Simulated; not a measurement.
Reactions of CH5BF2OSi (`COB(F)[SiH2]F`).

Calculated with an electronic-structure code (gas phase, PBE0-D4/def2-TZVP geometries, no zero-point term in ΔE). CBS: MP2 limit from def2 TZ/QZ plus the TZ coupled-cluster correction, frozen cores. This one scheme is used for every species. DFT in def2-TZVPP. B3LYP here is the variant with VWN-RPA as its local correlation; programs differ in this. For Ga outer-core shells are correlated without core-valence functions, which leaves a few kJ/mol of doubt a bond. Scalar relativity is left out up to krypton. Each species was taken in one conformer, which may not be the lowest.

| reaction | CCSD(T)/CBS(def2) (kcal/mol) |
| --- | --- |
| `COB(F)[SiH2]F` + CH₃OH → `COB(F)OC` + `F[SiH3]` | -36.9 |
| `COB(F)[SiH2]F` + `CN[SiH2]O` → `CN([SiH2]O)[SiH2]F` + `COBF` | -27.0 |
| `COB(F)[SiH2]F` + CH₃NH₂ → `CB(F)[SiH2]F` + `CON` | ? |
| `COB(F)[SiH2]F` + `O[SiH](F)F` → `F[SiH2]O[SiH](F)F` + `COBF` | ? |
| `COB(F)[SiH2]F` + `CN[SiH2]F` → `CN([SiH2]F)[SiH2]F` + `COBF` | -25.3 |
| `COB(F)[SiH2]F` + `BN[SiH3]` → `BN([SiH3])[SiH2]F` + `COBF` | -22.2 |
| `COB(F)[SiH2]F` + `[Cl][GaH2]` → `COB(F)Cl` + `F[SiH2][GaH2]` | 4.4 |
| `COB(F)[SiH2]F` + `CO[SiH3]` → `COB(F)O[SiH3]` + `C[SiH2]F` | ? |
| `COB(F)[SiH2]F` + `NC(O)(O)F` → `COB(F)F` + `NC(O)(O)[SiH2]F` | -36.3 |
| `COB(F)[SiH2]F` + `BN` → `B[SiH2]F` + `COB(N)F` | 10.2 |

Q: Fill in the missing values. (Best estimate.)

A: the program gave: `COB(F)[SiH2]F` + CH₃NH₂ → `CB(F)[SiH2]F` + `CON`: +66.0 kcal/mol; `COB(F)[SiH2]F` + `O[SiH](F)F` → `F[SiH2]O[SiH](F)F` + `COBF`: -38.1 kcal/mol; `COB(F)[SiH2]F` + `CO[SiH3]` → `COB(F)O[SiH3]` + `C[SiH2]F`: -63.0 kcal/mol.

Largest T1 diagnostic: 0.013, for `COB(F)[SiH2]F`.

Wall-clock times of runs on species here (4 to 14 atoms): PBE0-D4/def2-TZVPP single point (28 runs), 0.55 to 11 s each on 2 to 4 threads, plus one NVIDIA H100 GPU for 2 of the runs; PBE0-D4/def2-TZVP vibrational analysis (22 runs), 6 s to 3.6 min each on 2 to 4 threads, plus one NVIDIA H100 GPU for one of the runs. They ran on various AMD EPYC, Arm Neoverse and Intel Xeon processors (where recorded). Some hosts and some GPUs were shared with other jobs. The program was a development build.
